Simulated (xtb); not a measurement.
Method: xtb 6.7.1 with GFN2-xTB.

```
xtb start.xyz --ohess tight --gfn 2 --chrg 0 --uhf 0 --iterations 400

# start.xyz
7

C     -1.176585     0.125070    -0.145345
Si     0.520959     0.707014     0.033983
O      1.591374    -0.464159    -0.444315
H     -1.881719     0.274181     0.660475
H     -1.477083    -0.369689    -1.058527
H      0.775637     0.972786     1.465382
H      1.647417    -1.245204     0.128759
```

Output:

```
[...]
         1        2.0000           -0.7382163             -20.0879
       ...           ...                  ...                  ...
         3        2.0000           -0.5514482             -15.0057
         4        2.0000           -0.5020407             -13.6612
         5        2.0000           -0.4747112             -12.9175
         6        2.0000           -0.4668986             -12.7050
         7        2.0000           -0.4275251             -11.6335
         8        2.0000           -0.4035210             -10.9804
         9        2.0000           -0.3131218              -8.5205 (HOMO)
        10                         -0.1937943              -5.2734 (LUMO)
        11                         -0.1434052              -3.9023
        12                         -0.1169668              -3.1828
        13                         -0.0401370              -1.0922
        14                         -0.0218751              -0.5953
       ...                                ...                  ...
        21                          0.9670785              26.3155
      -------------------------------------------------------------
                  HL-Gap            0.1193275 Eh            3.2471 eV
             Fermi-level           -0.2534580 Eh           -6.8969 eV


         :::::::::::::::::::::::::::::::::::::::::::::::::::::
         ::                     SUMMARY                     ::
         :::::::::::::::::::::::::::::::::::::::::::::::::::::
         :: total energy              -9.953228520470 Eh    ::
         :: gradient norm              0.000292745034 Eh/a0 ::
         :: HOMO-LUMO gap              3.247066291126 eV    ::
         ::.................................................::
         :: SCC energy               -10.067129066357 Eh    ::
         :: -> isotropic ES            0.037466479846 Eh    ::
         :: -> anisotropic ES          0.004254575261 Eh    ::
         :: -> anisotropic XC         -0.005920988757 Eh    ::
         :: -> dispersion             -0.002955681643 Eh    ::
         :: repulsion energy           0.113900545887 Eh    ::
         :: add. restraining           0.000000000000 Eh    ::
         :: total charge              -0.000000000000 e     ::
         :::::::::::::::::::::::::::::::::::::::::::::::::::::

           -------------------------------------------------
          |                Numerical Hessian                |
           -------------------------------------------------
step length          :   0.00500
SCC accuracy         :   0.30000
Hessian scale factor :   1.00000
frozen atoms in %    :   0.00000    0
RMS gradient         :   0.00029
estimated CPU  time      0.00 min
estimated wall time      0.00 min

writing file <hessian>.

 projected vibrational frequencies (cm⁻¹)
eigval :       -0.00    -0.00    -0.00     0.00     0.00     0.00
eigval :      218.47   228.90   350.14   454.55   550.43   639.00
eigval :      777.08   797.42   873.37  1141.13  1418.05  2436.13
eigval :     3073.82  3130.98  3695.64
           -------------------------------------------------
          |                Property Printout                |
           -------------------------------------------------

    * Orbital Energies and Occupations

         #    Occupation            Energy/Eh            Energy/eV
      -------------------------------------------------------------
         1        2.0000           -0.7382162             -20.0879
         2        2.0000           -0.6393513             -17.3976
         3        2.0000           -0.5514481             -15.0057
         4        2.0000           -0.5020407             -13.6612
         5        2.0000           -0.4747110             -12.9175
         6        2.0000           -0.4668985             -12.7050
         7        2.0000           -0.4275252             -11.6336
         8        2.0000           -0.4035210             -10.9804
         9        2.0000           -0.3131218              -8.5205 (HOMO)
        10                         -0.1937942              -5.2734 (LUMO)
        11                         -0.1434051              -3.9023
        12                         -0.1169666              -3.1828
        13                         -0.0401369              -1.0922
        14                         -0.0218750              -0.5952
        15                          0.0702134               1.9106
        16                          0.1517198               4.1285
        17                          0.2615442               7.1170
        18                          0.3364423               9.1551
        19                          0.5917110              16.1013
        20                          0.7424873              20.2041
        21                          0.9670786              26.3155
      -------------------------------------------------------------
                  HL-Gap            0.1193276 Eh            3.2471 eV
             Fermi-level           -0.2534580 Eh           -6.8969 eV

     #   Z          covCN         q      C6AA      α(0)
     1   6 C        2.738    -0.277    35.592     9.768
     2  14 Si       2.582     0.435   178.171    29.293
     3   8 O        1.576    -0.472    22.350     6.379
     4   1 H        0.926     0.033     2.539     2.492
     5   1 H        0.926     0.048     2.343     2.394
     6   1 H        0.923    -0.050     4.088     3.162
     7   1 H        0.809     0.282     0.778     1.385

 Mol. C6AA /au·bohr⁶  :        876.602766
 Mol. C8AA /au·bohr⁸  :      34031.136252
 Mol. α(0) /au        :         54.872396

Wiberg/Mayer (AO) data.
largest (>0.10) Wiberg bond orders for each atom

 ---------------------------------------------------------------------------
     #   Z sym  total        # sym  WBO       # sym  WBO       # sym  WBO
 ---------------------------------------------------------------------------
     1   6 C    3.875 --     2 Si   1.835     4 H    0.971     5 H    0.948
     2  14 Si   3.984 --     1 C    1.835     3 O    1.175     6 H    0.889
     3   8 O    2.187 --     2 Si   1.175     7 H    0.902
     4   1 H    0.999 --     1 C    0.971
     5   1 H    0.998 --     1 C    0.948
     6   1 H    0.998 --     2 Si   0.889
     7   1 H    0.921 --     3 O    0.902
 ---------------------------------------------------------------------------

Topologies differ in total number of bonds
Writing topology from bond orders to xtbtopo.mol

molecular dipole:
                 x           y           z       tot (Debye)
 q only:       -0.030      -0.088      -0.089
   full:        0.450      -0.122      -0.017       1.185
molecular quadrupole (traceless):
                xx          xy          yy          xz          yz          zz
 q only:       -3.469      -0.754       2.085      -1.573       1.246       1.384
  q+dip:       -2.249       0.109       1.296       0.184       3.129       0.953
   full:       -4.453      -0.854       2.662      -1.539       2.679       1.791

           -------------------------------------------------
          |                Geometry Summary                 |
           -------------------------------------------------

      molecular mass/u    :       60.1274025
   center of mass at/Å    :        0.3751679       0.0535296       0.2223766
  moments of inertia/u·Å² :        0.1560559E+02   0.7348420E+02   0.8908978E+02
rotational constants/cm⁻¹ :        0.1080230E+01   0.2294048E+00   0.1892207E+00

 * 6 selected distances

     #   Z          #   Z                                           value/Å
     1   6 C        2  14 Si                                      1.7489048 (max)
     2  14 Si       3   8 O                                       1.6266823
     1   6 C        4   1 H                                       1.0737399
     1   6 C        5   1 H                                       1.0774345
     2  14 Si       6   1 H                                       1.4432569
     3   8 O        7   1 H                                       0.9518259 (min)

 * 5 distinct bonds (by element types)

   Z      Z             #   av. dist./Å        max./Å        min./Å
   1 H    6 C           2     1.0755872     1.0774345     1.0737399
   1 H    8 O           1     0.9518259     0.9518259     0.9518259
   1 H   14 Si          1     1.4432569     1.4432569     1.4432569
   6 C   14 Si          1     1.7489048     1.7489048     1.7489048
   8 O   14 Si          1     1.6266823     1.6266823     1.6266823

           -------------------------------------------------
          |               Frequency Printout                |
Molecule has the following symmetry elements: (sigma)
It seems to be the Cs point group
           -------------------------------------------------
 projected vibrational frequencies (cm⁻¹)
eigval :       -0.00    -0.00    -0.00     0.00     0.00     0.00
eigval :      218.47   228.90   350.14   454.55   550.43   639.00
eigval :      777.08   797.42   873.37  1141.13  1418.05  2436.13
eigval :     3073.82  3130.98  3695.64
 reduced masses (amu)
   1:  9.80   2: 18.35   3: 19.06   4: 20.23   5: 15.64   6: 12.74   7: 14.53   8:  7.73
   9:  2.13  10:  2.12  11:  4.05  12:  1.65  13:  3.75  14:  7.53  15: 14.11  16: 15.03
  17:  4.49  18:  1.95  19:  1.67  20:  1.95  21:  1.88
 IR intensities (km·mol⁻¹)
   1:  0.21   2:  0.04   3:  0.21   4:  0.17   5:  0.33   6:  0.56   7: 35.95   8: 92.99
   9:135.01  10:  0.32  11: 10.84  12:  3.10  13: 48.97  14:318.26  15: 99.88  16:164.13
  17: 21.43  18:248.91  19: 13.16  20: 25.96  21:  7.46
 Raman intensities (Ä⁴*amu⁻¹)
   1:  0.00   2:  0.00   3:  0.00   4:  0.00   5:  0.00   6:  0.00   7:  0.00   8:  0.00
   9:  0.00  10:  0.00  11:  0.00  12:  0.00  13:  0.00  14:  0.00  15:  0.00  16:  0.00
  17:  0.00  18:  0.00  19:  0.00  20:  0.00  21:  0.00
 output can be read by thermo (or use thermo option).
 writing <g98.out> molden fake output.
 recommended (thermochemical) frequency scaling factor: 1.0
           -------------------------------------------------
          |             Thermodynamic Functions             |
           -------------------------------------------------

cs  symmetry found (for desy threshold:  0.10E+00) used in thermo

          ...................................................
          :                      SETUP                      :
          :.................................................:
          :  # frequencies                          15      :
          :  # imaginary freq.                       0      :
          :  linear?                             false      :
          :  only rotor calc.                    false      :
          :  symmetry                               cs      :
          :  rotational number                       1      :
          :  scaling factor                  1.0000000      :
          :  rotor cutoff                   50.0000000 cm⁻¹ :
          :  imag. cutoff                  -20.0000000 cm⁻¹ :
          :.................................................:

    mode    ω/cm⁻¹     T·S(HO)/kcal·mol⁻¹    T·S(FR)/kcal·mol⁻¹   T·S(vib)
   ------------------------------------------------------------------------
       1    218.47    -0.58788 ( 99.73%)    -0.61932 (  0.27%)    -0.58797
       2    228.90    -0.56277 ( 99.77%)    -0.60552 (  0.23%)    -0.56287
   ------------------------------------------------------------------------

   temp. (K)  partition function   enthalpy   heat capacity  entropy
                                   cal/mol     cal/K/mol   cal/K/mol   J/K/mol
 298.15  VIB   3.81                 1412.999     10.851      7.400
         ROT  0.244E+05              888.752      2.981     23.058
         INT  0.931E+05             2301.751     13.832     30.458
         TR   0.451E+27             1481.254      4.968     38.184
         TOT                        3783.0049    18.7999    68.6422   287.1991

       T/K    H(0)-H(T)+PV         H(T)/Eh          T*S/Eh         G(T)/Eh
   ------------------------------------------------------------------------
    298.15    0.602860E-02    0.511024E-01    0.326141E-01    0.184882E-01
   ------------------------------------------------------------------------

         :::::::::::::::::::::::::::::::::::::::::::::::::::::
         ::                  THERMODYNAMIC                  ::
         :::::::::::::::::::::::::::::::::::::::::::::::::::::
         :: total free energy          -9.934740274781 Eh   ::
         ::.................................................::
         :: total energy               -9.953228520473 Eh   ::
         :: zero point energy           0.045073779757 Eh   ::
         :: G(RRHO) w/o ZPVE           -0.026585534065 Eh   ::
         :: G(RRHO) contrib.            0.018488245692 Eh   ::
         :::::::::::::::::::::::::::::::::::::::::::::::::::::

optimized geometry written to: xtbopt.xyz

           -------------------------------------------------
          | TOTAL ENERGY               -9.953228520473 Eh   |
          | TOTAL ENTHALPY             -9.902126138616 Eh   |
          | TOTAL FREE ENERGY          -9.934740274781 Eh   |
          | GRADIENT NORM               0.000292692966 Eh/α |
          | HOMO-LUMO GAP               3.247070558556 eV   |
           -------------------------------------------------

------------------------------------------------------------------------
```

Cost: around 0.11 core-seconds (rough).
